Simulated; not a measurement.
All-electron atom: the phosphorus ion P3+ in [Ne] 3s2. Calculated with a radial shooting solver on a logarithmic mesh with Libxc functionals: non-relativistic Kohn-Sham, LDA (Slater exchange, VWN5 correlation), spin-unpolarised, spherical densities, point nucleus.

Local quantities along the radius. ELF = 1/(1 + alpha^2) is the electron localisation function; alpha = (tau - tau_W)/tau_unif compares the Pauli kinetic energy density with that of the uniform gas; -r V(r) is the screened charge that the Kohn-Sham potential presents (atomic units); s = |grad rho|/(2 (3 pi^2)^(1/3) rho^(4/3)) is the reduced gradient.

r (bohr)    ELF       alpha  -r V(r)       s
0.007851  1.000     0.01072    14.68  0.4039
0.008923  1.000     0.01120    14.64  0.4082
0.01006   1.000     0.01173    14.59  0.4127
0.01134   1.000     0.01236    14.54  0.4179
0.01279   1.000     0.01311    14.48  0.4237
0.01454   1.000     0.01407    14.41  0.4309
0.01639   1.000     0.01518    14.33  0.4387
0.01848   1.000     0.01654    14.25  0.4475
0.021     1.000     0.01834    14.15  0.4585
0.02368   1.000     0.02048    14.04  0.4702
0.0267    0.999     0.02320    13.92  0.4838
0.03035   0.999     0.02697    13.78  0.5006
0.03421   0.999     0.03165    13.63  0.5190
0.03858   0.999     0.03792    13.46  0.5402
0.04384   0.998     0.04718    13.27  0.5665
0.04943   0.996     0.05946    13.07  0.5953
0.05574   0.994     0.07710    12.86  0.6286
0.06335   0.989      0.1053    12.60  0.6695
0.07142   0.979      0.1459    12.35  0.7131
0.08053   0.958      0.2091    12.07  0.7611
0.09153   0.908      0.3176    11.76  0.8143
0.1032    0.812      0.4816    11.44  0.8599
0.1164    0.649      0.7350    11.10  0.8895
0.1322    0.443       1.122    10.71  0.8824
0.1491    0.295       1.546    10.33  0.8171
0.1681    0.223       1.865    9.935  0.6890
0.1895    0.219       1.886    9.521  0.5278
0.2154    0.287       1.576    9.066  0.3812
0.2429    0.418       1.181    8.627  0.3069
0.2739    0.579      0.8519    8.179  0.2937
0.3113    0.722      0.6206    7.695  0.3263
0.3509    0.805      0.4928    7.243  0.3830
0.3957    0.849      0.4223    6.802  0.4564
0.4497    0.868      0.3904    6.356  0.5515
0.5071    0.865      0.3952    5.967  0.6596
0.5717    0.837      0.4410    5.612  0.7913
0.6498    0.755      0.5689    5.270  0.9618
0.7326    0.582      0.8476    4.982   1.142
0.826     0.324       1.446    4.723   1.296
0.9388    0.136       2.520    4.481   1.311
1.059     0.090       3.185    4.293   1.095
1.193     0.135       2.526    4.144  0.8119
1.356     0.381       1.275    4.018  0.6956
1.529     0.770      0.5463    3.919  0.7850
1.724     0.954      0.2208    3.827   1.002
1.96      0.993     0.08446    3.734   1.353
2.21      0.999     0.03516    3.647   1.827
2.491     1.000     0.01501    3.558   2.529
2.809     1.000    0.006539    3.468   3.621
3.193     1.000    0.002732    3.372   5.570
3.6       1.000    0.001210    3.286   8.802
4.059     1.000   0.0005327    3.207   14.78
4.613     1.000   0.0002179    3.135   27.75
5.201     1.000  0.00009145    3.083   54.40

On this mesh the ELF has minima near r = 0.19, 1.1 bohr, which separate the shells, and maxima near 0.45 (0.87).

Run time: the calculation behind this took 0.08 s of wall time on one thread (processor not recorded).
